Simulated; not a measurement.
CH$_{6}$OSSn (`[CH3][SnH]([OH])[SH]`). Charge 0, multiplicity 1. Sn takes the def2 core potential.

Cartesian coordinates in Å:
```
C -0.074 1.578 0.152
Sn -0.331 -0.430 -0.480
O -1.135 -1.287 1.098
S 1.749 -1.541 -0.955
H 0.422 2.157 -0.627
H -1.048 2.015 0.370
H 0.533 1.586 1.056
H -1.310 -0.707 -1.853
H -1.125 -2.246 1.051
H 2.319 -1.126 0.189
```

Q: List the harmonic frequencies (cm⁻¹, unscaled) at PBE0-D4/def2-TZVP. (Best estimate.)

A: the program gave: 54, 111, 135, 148, 157, 232, 353, 514, 551, 566, 620, 712, 767, 785, 853, 1228, 1448, 1450, 1935, 2711, 3073, 3172, 3177, 3893.

Q: Is this a minimum?

A: Yes, all 24 modes are real.

Q: Give the ideal-gas thermochemistry at 298.15 K and 1 bar (rigid rotor, harmonic oscillator; point group C1, symmetry number 1).

A: Zero-point energy 171.3 kJ/mol; H(298) − E = 195.6 kJ/mol; entropy 381.3 J/(mol·K), of which translation 174.0, rotation 114.5, vibration 92.9; G(298) − E = 81.9 kJ/mol. Modes under 100 cm⁻¹ are hindered rotations or soft bends, so the harmonic entropy is rough.

Wall-clock times of runs on this molecule (10 atoms): PBE0-D4/def2-TZVP relaxation, 2.9 min; PBE0-D4/def2-TZVP vibrational analysis, 3.1 min. They ran on 4 threads of Intel Xeon Platinum 8259CL. The hosts were shared with other jobs. The program was a development build.
